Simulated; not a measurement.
`CC(=N)C[SiH3]` + H₂ → `N=CC[SiH3]` + CH₄  (hydrogenolysis of a C–C bond)

Program: an electronic-structure code. Geometries: PBE0-D4/def2-TZVP. ΔE: electronic, gas phase. CCSD(T)/CBS adds triple-zeta CCSD(T) − MP2 to the extrapolated MP2 energy (def2 sets, frozen cores). This one scheme is used for every species. Functionals use def2-TZVPP. One conformer a species, not always the lowest.

| species | r2SCAN energy (Eh) |
| --- | --- |
| `CC(=N)C[SiH3]` | -463.90801 |
| H₂ | -1.17128 |
| `N=CC[SiH3]` | -424.59561 |
| CH₄ | -40.50087 |

Work out ΔE.

ΔE = (-424.59561) + (-40.50087) − (-463.90801) − (-1.17128) = -0.01719 Eh = -45.1 kJ/mol. CCSD(T)/CBS gives -43.2 kJ/mol.

Largest T1 diagnostic among the species: 0.012.

The D4 term adds +11.1 kJ/mol with B3LYP and +6.2 kJ/mol with PBE0; it sums over pairs of atoms, weighted by their polarisabilities, and B3LYP, whose exchange is more repulsive, gets the larger term. In def2-TZVPP, CCSD(T) changes the Hartree–Fock value by +20.0 kJ/mol (the triples alone add +4.2 kJ/mol) and MP2 changes it by +25.2 kJ/mol.

B3LYP here is the variant with VWN-RPA as its local correlation; programs differ in this.

Wall-clock times of runs on species here (2 to 14 atoms): PBE0-D4/def2-TZVPP single point (4 runs), 0.05 to 5.5 s each; CCSD(T)/def2-TZVPP single point (4 runs), 0.1 s to 5.6 min each. They ran on 2 to 4 threads of Arm Neoverse V1 or Arm Neoverse V2 (where recorded). Some hosts were shared, and the program was a development build.
